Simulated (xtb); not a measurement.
CeF4, charge +1, doublet, at a GFN2-xTB geometry (such geometries of metal compounds can be far from the true shape) (GFN-xTB holds the 4f electrons in the core, so unpaired electrons go into valence orbitals and the state isn't the physical one) (the multiplicity is a formal guess).

The xtb input:
```
$ xtb mol.xyz --gfn 1 --chrg 1 --uhf 1 --etemp 3000 --json

# file mol.xyz
5

Ce     0.00000000     0.00000000     0.00000000
F      1.37940240     0.97345123    -1.26815847
F      1.03421518    -1.31834094     1.28489701
F     -1.37951082    -1.09240185    -1.16712995
F     -1.03410677     1.43729155     1.15039141
```

What does this run give for the partial charges in atom order, total energy (a free energy at this electronic temperature)?


```yaml
partial_charges_in_atom_order: Ce1 1.52, F2 -0.13, F3 -0.13, F4 -0.13, F5 -0.13
total energy (a free energy at this electronic temperature): -20.7717 Eh
```
